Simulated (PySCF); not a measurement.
Species: C₅H₅ClF₂O.
Geometry (GFN2-xTB, Å), atoms numbered from 1 in this order:
```xyz
14
C5H5ClF2O angstrom
C      1.645   -1.425   -0.114
C      0.956   -0.478    0.495
C     -0.254    0.148   -0.102
C     -0.395    1.628    0.225
F     -1.509    2.168   -0.288
F     -0.480    1.812    1.560
Cl     1.014    2.542   -0.376
C     -1.489   -0.623   -0.345
O     -0.650   -0.215   -1.386
H      1.361   -1.773   -1.093
H      2.511   -1.873    0.339
H      1.222   -0.099    1.471
H     -2.452   -0.129   -0.289
H     -1.480   -1.684   -0.121
```

NICS = −σ at a ghost point: NICS(0) at the centroid of the ring atoms, NICS(1) 1 Å to either side along the normal of their mean plane, zz for the tensor component along that normal. Level: GIAO PBE0/pcSseg-1 (PySCF, non-relativistic, gas phase) on the GFN2-xTB geometry, one conformer.

Ring bond lengths (Å), with Mayer bond orders in brackets: C3–C8 1.476 (0.99), C8–O9 1.397 (0.94), O9–C3 1.392 (0.93).

**Question.** What do the NICS probes read (ppm)?

**Answer.** 
| ring | type | NICS(0) | NICS(1), two faces | NICS(1)zz, two faces | rms pucker (Å) | centre to ring atoms, mean (Å) |
| --- | --- | --- | --- | --- | --- | --- |
| C3–C8–O9 | 3-membered ring with O; formal bonds all single | -46.8 | -6.3 / -6.3 | -22.3 / -23.3 | 0.00 | 0.82 |

**Question.** What do they say, and how far can they be read as aromaticity?

**Answer.** 
- C3–C8–O9: mean NICS(1)zz -22.8 ppm, shielded. C3, C8 have four or more neighbours; no verdict on aromaticity is drawn. NICS(0) lies 41 ppm below the mean NICS(1).

**Question.** Give the inner angles of the rings and the Hirshfeld charges of the ring atoms.

**Answer.** 
- C3–C8–O9: C3 58.2° (+0.035 e), C8 57.9° (-0.010 e), O9 63.9° (-0.134 e); sum 180.0° against 180° for a flat convex ring.

**Question.** What are the shieldings of the ring atoms and their hydrogens in the same run (means over atoms taken as equivalent)?

**Answer.** 
```
atoms                 environment  σ isotropic (ppm)
   C3  sp3 carbon bound to oxygen              126.1
   C8  sp3 carbon bound to oxygen              130.2
   O9              epoxide oxygen              298.3
  H13          methylene hydrogen              28.50
  H14          methylene hydrogen              29.21
```

The PBE0/pcSseg-1 NMR shielding run behind this (14 atoms in its input) took 53 s of wall time on one thread of Arm Neoverse N1, with a peak memory of 0.83 GiB. The machine was shared with other jobs, which can slow a run.
